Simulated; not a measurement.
`BOC(=N)Cl` + `[SH][GeH3]` → `B[S][GeH3]` + `N=C(O)Cl` at 600 K and 1 bar (ligand exchange at a B–O bond).

Calculated with an electronic-structure code (gas phase, PBE0-D4/def2-TZVP geometries, no zero-point term in ΔE). CCSD(T)/CBS adds triple-zeta CCSD(T) − MP2 to the extrapolated MP2 energy (def2 sets, frozen cores). For Ge outer-core shells are correlated without core-valence functions, which leaves a few kJ/mol of doubt a bond. Scalar relativity is left out up to krypton. One conformer a species, not always the lowest.

```json
{"species": "`BOC(=N)Cl`", "CCSD(T)/CBS energy (Eh)": "-654.30551", "H − E (kJ/mol)": "175.5", "S (J/(mol·K))": "388.2"}
{"species": "`[SH][GeH3]`", "CCSD(T)/CBS energy (Eh)": "-2476.30083", "H − E (kJ/mol)": "123.6", "S (J/(mol·K))": "342.5"}
{"species": "`B[S][GeH3]`", "CCSD(T)/CBS energy (Eh)": "-2501.70931", "H − E (kJ/mol)": "171.2", "S (J/(mol·K))": "398.5"}
{"species": "`N=C(O)Cl`", "CCSD(T)/CBS energy (Eh)": "-628.89533", "H − E (kJ/mol)": "134.5", "S (J/(mol·K))": "334.5"}
```

H − E and S are ideal-gas, rigid-rotor, harmonic terms from PBE0-D4/def2-TZVP, for one conformer and one mirror image of each species. 1 Eh = 2625.50 kJ/mol, R = 8.31446 J/(mol·K).

**Question.** By hand: ΔE, ΔH, ΔS and ΔG.

**Answer.** ΔE = (-2501.70931) + (-628.89533) − (-654.30551) − (-2476.30083) = 0.00170 Eh = 4.5 kJ/mol. Δ(H − E) = 171.2 + 134.5 − 175.5 − 123.6 = 6.6, so ΔH = 11.1 kJ/mol. ΔS = 398.5 + 334.5 − 388.2 − 342.5 = 2.3 J/(mol·K). ΔG = 11.1 − 600 × (2.3)/1000 = 9.7 kJ/mol.

**Question.** By hand: the equilibrium constant, and the temperature at which ΔG would vanish if ΔH and ΔS stayed fixed.

**Answer.** log₁₀ K = −ΔG/(RT ln 10) = -0.8. ΔG = 0 at ΔH/ΔS = 4826 K, far beyond where these terms or the molecules hold.

The number of gas molecules stays the same, so ΔS is small and ΔH decides. A doubt of 5 kJ/mol in ΔE shifts log₁₀ K by 0.4 here. Other conformers and mirror images would add mixing entropy, several J/(mol·K) or more a flexible species. Modes under 60 cm⁻¹, often nearly free rotors, make the harmonic entropy too high. These are equilibria of isolated gas molecules and say nothing of rates. Largest T1 diagnostic: 0.014 (customary marks: 0.02 for closed shells, 0.045 for open ones).

Wall times of runs on species here (6 to 8 atoms): PBE0-D4/def2-TZVP relaxation (4 runs), 8.5 to 97 s each; PBE0-D4/def2-TZVP vibrational analysis (4 runs), 33 s to 3.9 min each. They ran on 2 threads of Arm Neoverse N1 or Arm Neoverse V1 (where recorded). Some hosts were shared with other jobs. The program was a development build.
